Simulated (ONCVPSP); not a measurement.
potassium (K): ONCV pseudisation with PBEsol, scalar-relativistic reference atom.

* Element: potassium
* Generator: ONCVPSP 4.0.1
* Type: optimised norm-conserving Vanderbilt (ONCV)
* Functional: PBEsol
* Relativity: scalar-relativistic
* Frozen core: [Ne] 3s2
* Valence charge: 7
* Reference configuration: 3p6 4s1
* Partial waves: 4s: rc 2.95 bohr, ncon 5, nbas 9, qcut 2.6 1/bohr, 2 projectors, debl 2.7 Ha; 3p: rc 2.05 bohr, ncon 5, nbas 8, qcut 5.4 1/bohr, 2 projectors, debl 0.3 Ha; d scattering state at 0.28 Ha: rc 3.00 bohr, ncon 4, nbas 7, qcut 3.7 1/bohr, 3 projectors, debl 2.2 Ha; f scattering state at 0.16 Ha: rc 3.15 bohr, ncon 4, nbas 7, qcut 3.2 1/bohr, 2 projectors, debl 0.8 Ha
* Local potential: polynomial inside 1.95 bohr (lpopt 3, dvloc0 1 Ha)
* Core correction: Teter function, fcfact 2.75, rcfact 1.35

All-electron outer shells of the reference configuration (PBEsol, scalar-relativistic, ld1.x):

```tsv
shell	level (eV)	outermost node (bohr)	outermost maximum (bohr)
3s	-35.27	0.48	1.08
3p	-18.80	0.45	1.15
4s	-2.30	1.59	4.23
```

(1) Does the generator finish with these settings?

Answers

(1) No. ONCVPSP 4.0.1 stopped with "optimize: ERROR ps0norm > uunorm, code will stop": the continuity conditions at rc already need more norm inside rc than the all-electron wave has, so norm conservation cannot be met. It happened in the s channel.

The ONCVPSP run behind this lasted 0.62 s of wall time on one thread (processor not recorded).
